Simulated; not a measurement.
Reactions of `CBC[SeH]`.

Isolated molecules relaxed with PBE0-D4/def2-TZVP; ΔE leaves out vibrations. CCSD(T)/CBS adds triple-zeta CCSD(T) − MP2 to the extrapolated MP2 energy (def2 sets, frozen cores). This one scheme is used for every species. def2 core potentials past Kr. For In, Se outer-core shells are correlated without core-valence functions, which leaves a few kJ/mol of doubt a bond. Scalar relativity is left out up to krypton. Each species was taken in one conformer, which may not be the lowest. Close contacts that the SMILES don't draw, and that count in the energies: Se···B 2.35 Å in `CBC[SeH]`.

| reaction | CCSD/CBS(def2) (kJ/mol) | CCSD(T)/CBS(def2) (kJ/mol) |
| --- | --- | --- |
| `CBC[SeH]` + `F[SiH2]F` → `F[SiH](F)[SeH]` + `CBC` | -90 | -84 |
| `CBC[SeH]` + H₂O → `OC[SeH]` + `BC` | 121 | 127 |
| `CBC[SeH]` + H₂ → `CBC` + H₂Se | -51 | -41 |
| `CBC[SeH]` + `COCO` → `COC(O)[SeH]` + `CBC` | 26 | 29 |
| `CBC[SeH]` + CH₃OH → `COC[SeH]` + `BC` | 101 | 104 |
| `CBC[SeH]` + `COC` → `COC[SeH]` + `CBC` | 9 | 12 |
| `CBC[SeH]` + `[F][InH][Cl]` → `[F][In]([Cl])[SeH]` + `CBC` | -134 | -128 |
| `CBC[SeH]` + `NC=[Se]` → `CBNC=[Se]` + `C[SeH]` | -91 | -88 |
| `CBC[SeH]` + PH₃ → `P[SeH]` + `CBC` | -43 | -37 |
| `CBC[SeH]` + PH₃ → `CBP` + `C[SeH]` | 2 | 5 |

Largest T1 diagnostic: 0.017, for `CBNC=[Se]`.

Wall-clock times of runs on species here (2 to 11 atoms): PBE0-D4/def2-TZVP relaxation (22 runs), 0.15 to 46 s each; PBE0-D4/def2-TZVP vibrational analysis (20 runs), 0.15 s to 7.5 min each. They ran on 2 to 4 threads of various AMD EPYC, Arm Neoverse and Intel Xeon processors (where recorded). Some hosts were shared with other jobs. The program was a development build.
